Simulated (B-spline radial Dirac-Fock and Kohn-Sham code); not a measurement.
Photoemission from Bk³⁺ at 2620 eV, detector at θ = 45°, φ = 0°

System: Bk³⁺, [Rn] 5f8. Model: Dirac-Hartree-Slater photoionisation with a Latter tail; cross sections with all multipoles, angular parameters from the dipole term and its interference with E2. Program: an atomic code on a B-spline grid. Thresholds are orbital energies of the model. For linearly polarised light dσ/dΩ = σ/(4π) [1 + β P₂(cos θ) + (δ + γ cos²θ) sin θ cos φ], with θ from the polarisation vector and φ the angle between the beam and the projection of the electron momentum on the plane normal to the polarisation. The dipole factor is 1 + βP₂ and the non-dipole term is the rest of the bracket. Open shells are filled statistically over j.

| subshell | threshold (eV) | σ (kb) | β | γ | δ | dipole factor | non-dipole term | dσ/dΩ (kb/sr) |
| --- | --- | --- | --- | --- | --- | --- | --- | --- |
| 4s | 1755.1 | 13.6 | 1.49 | 1.03 | 0.004 | 1.372 | +0.367 | 1.88 |
| 4p1/2 | 1580.4 | 14.4 | 1.21 | 0.83 | 0.034 | 1.304 | +0.319 | 1.86 |
| 4p3/2 | 1262.3 | 52.9 | 1.24 | 0.36 | 0.013 | 1.310 | +0.136 | 6.09 |
| 4d3/2 | 981.8 | 72.9 | 1.05 | -0.02 | 0.009 | 1.262 | -0.002 | 7.31 |
| 4d5/2 | 924.1 | 104 | 1.25 | -0.05 | 0.009 | 1.312 | -0.012 | 10.8 |
| 4f5/2 | 553.3 | 78.0 | 1.06 | 0.24 | 0.096 | 1.264 | +0.151 | 8.79 |
| 4f7/2 | 537.4 | 97.5 | 1.05 | 0.26 | 0.096 | 1.263 | +0.160 | 11.0 |
| 5s | 426.7 | 4.75 | 1.61 | 0.70 | -0.001 | 1.402 | +0.245 | 0.623 |
| 5p1/2 | 355.1 | 4.91 | 1.57 | 0.49 | -0.015 | 1.392 | +0.164 | 0.608 |
| 5p3/2 | 274.2 | 14.6 | 1.47 | 0.18 | -0.007 | 1.368 | +0.059 | 1.66 |
| 5d3/2 | 168.0 | 15.2 | 1.27 | -0.04 | 0.010 | 1.318 | -0.009 | 1.59 |
| 5d5/2 | 155.8 | 21.4 | 1.40 | -0.04 | 0.010 | 1.351 | -0.008 | 2.28 |
| 5f5/2 | 39.89 | 4.64 | 1.13 | 0.31 | 0.089 | 1.283 | +0.171 | 0.537 |
| 5f7/2 | 38.12 | 5.69 | 1.12 | 0.33 | 0.090 | 1.279 | +0.180 | 0.661 |
| 6s | 88.35 | 1.05 | 1.63 | 0.63 | -0.002 | 1.407 | +0.221 | 0.136 |
| 6p1/2 | 66.39 | 0.937 | 1.61 | 0.42 | -0.017 | 1.404 | +0.136 | 0.115 |
| 6p3/2 | 52.47 | 2.44 | 1.51 | 0.15 | -0.008 | 1.377 | +0.047 | 0.276 |

Values without a named source are computed, but for edge energies of neutral atoms, which are taken from tables.
